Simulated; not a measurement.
Isolated molecules relaxed with PBE0-D4/def2-TZVP; ΔE leaves out vibrations. CCSD(T)/CBS adds triple-zeta CCSD(T) − MP2 to the extrapolated MP2 energy (def2 sets, frozen cores). DFT in def2-TZVPP. B3LYP here is the variant with VWN-RPA as its local correlation; programs differ in this. For Ge outer-core shells are correlated without core-valence functions, which leaves a few kJ/mol of doubt a bond. Scalar relativity is left out up to krypton. One conformer a species, not always the lowest.

`C[SiH](O)[SiH2]O` + `FC#[C][GeH3]` → `O[SiH2]C#[C][GeH3]` + `C[SiH](O)F`  (redistribution)

```csv
level,ΔE (kcal/mol),difference from CCSD(T)/CBS
PBE-D4,-73.6,12.2
r2SCAN-D4,-81.2,4.6
PBE0-D4,-76.8,9.0
B3LYP-D4,-81.0,4.8
ωB97X-V,-79.9,5.9
ωB97M-V,-82.8,3.0
B2PLYP,-84.8,1.0
PBE,-74.1,11.7
r2SCAN,-81.4,4.4
PBE0,-77.2,8.6
B3LYP,-81.8,4.0
HF/def2-TZVPP,-89.0,-3.2
MP2/def2-TZVPP,-88.4,-2.6
SCS-MP2/def2-TZVPP,-87.8,-2.0
CCSD/def2-TZVPP,-85.1,0.7
CCSD(T)/def2-TZVPP,-84.5,1.3
HF/def2-QZVPP,-89.7,-3.9
MP2/def2-QZVPP,-89.4,-3.6
SCS-MP2/def2-QZVPP,-88.8,-3.0
HF/CBS(def2),-89.8,-4.0
MP2/CBS(def2),-89.7,-3.9
CCSD/CBS(def2),-86.4,-0.6
CCSD(T)/CBS,-85.8,0
```

Largest T1 diagnostic among the species: 0.013.

From PBE to PBE0 (25 % exact exchange), in def2-TZVPP and without D4, ΔE moves by −3.1 kcal/mol. The D4 term adds +0.8 kcal/mol with B3LYP and +0.5 kcal/mol with PBE0; it sums over pairs of atoms, weighted by their polarisabilities, and B3LYP, whose exchange is more repulsive, gets the larger term.

CCSD(T)/CBS has its own doubt, a few kJ/mol and more with outer-core shells, so smaller differences from it don't rank the levels.

Wall times of runs on species here (7 to 13 atoms): PBE-D4/def2-TZVPP single point (4 runs), 1.4 to 3 s each; B3LYP-D4/def2-TZVPP single point (4 runs), 1.9 to 6.5 s each; MP2/def2-QZVPP single point (4 runs), 10 to 26 s each; PBE0-D4/def2-TZVP vibrational analysis (3 runs), 54 s to 2.4 min each. They ran on 2 to 4 threads of various Arm Neoverse and Intel Xeon processors (where recorded). Some hosts were shared with other jobs. The program was a development build.
